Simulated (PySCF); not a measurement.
Geometry:
```
atom   x (Å)   y (Å)   z (Å)
 Zr1  -1.593  -1.603   0.021
  F2  -1.143  -1.140   1.861
  F3  -1.150  -1.177  -1.828
  S4   1.255  -1.271   0.113
  C5   1.810  -1.403  -1.597
  C6   1.389   0.512   0.413
  C7   0.484   1.400  -0.422
  S8  -1.295   1.244  -0.110
  C9  -1.427   1.813   1.595
 H10   2.812  -0.965  -1.706
 H11   1.863  -2.480  -1.810
 H12   1.081  -0.952  -2.282
 H13   2.441   0.797   0.254
 H14   1.185   0.626   1.489
 H15   0.593   1.191  -1.496
 H16   0.755   2.457  -0.271
 H17  -0.953   1.102   2.284
 H18  -2.502   1.843   1.817
 H19  -1.011   2.826   1.691
 F20  -3.482  -1.309   0.047
 F21  -1.297  -3.493   0.008
```

Geometry: PBE0-D3(BJ)/def2-SVP; GIAO absolute shieldings from PySCF 2.14.0 with density-fitted response routines, gas phase, scalar relativity only through the core potential, averaged over equivalent atoms.

At KT2/pcSseg-1 (def2-TZVP on Zr) (274 basis functions):
```csv
atoms,σ (ppm)
F20/F21,-14.6
F2/F3,25.9
S4/S8,537.6
C6/C7,145.9
C5/C9,164.6
H13/H14/H15/H16,28.51
H10/H11/H12/H17/H18/H19,28.99
```

Question: Predict the values at PBE0/pcSseg-1 (def2-TZVP on Zr) on the same geometry.

Answer: 
```json
{"atoms": "F20/F21", "σ at PBE0/pcSseg-1 (def2-TZVP on Zr)": "22.0", "change": "+36.6"}
{"atoms": "F2/F3", "σ at PBE0/pcSseg-1 (def2-TZVP on Zr)": "67.8", "change": "+41.9"}
{"atoms": "S4/S8", "σ at PBE0/pcSseg-1 (def2-TZVP on Zr)": "545.7", "change": "+8.1"}
{"atoms": "C6/C7", "σ at PBE0/pcSseg-1 (def2-TZVP on Zr)": "149.3", "change": "+3.4"}
{"atoms": "C5/C9", "σ at PBE0/pcSseg-1 (def2-TZVP on Zr)": "166.5", "change": "+1.9"}
{"atoms": "H13/H14/H15/H16", "σ at PBE0/pcSseg-1 (def2-TZVP on Zr)": "28.74", "change": "+0.23"}
{"atoms": "H10/H11/H12/H17/H18/H19", "σ at PBE0/pcSseg-1 (def2-TZVP on Zr)": "29.10", "change": "+0.11"}
```

The largest change is at F2/F3 (fluorine bonded to Zr). Cost: 274 basis functions.

Zr is described by an effective core potential, so it has no shielding of its own here; spin–orbit effects on the atoms bonded to it, which can be large, are absent, and the values of these neighbours are rough. The averaged H atoms aren't alike in the static structure (σ from 28 to 30 ppm); the average presumes fast exchange among these sites.

Wall-clock times with 21 atoms in the input: KT2/pcSseg-1 Zr:def2-TZVP NMR shielding, 44 s; PBE0/pcSseg-1 Zr:def2-TZVP NMR shielding, 50 s. They ran on 2 threads of Intel Xeon 6975P-C. Each time covers all that its run computed. The hosts were shared with other jobs, which can slow a run.
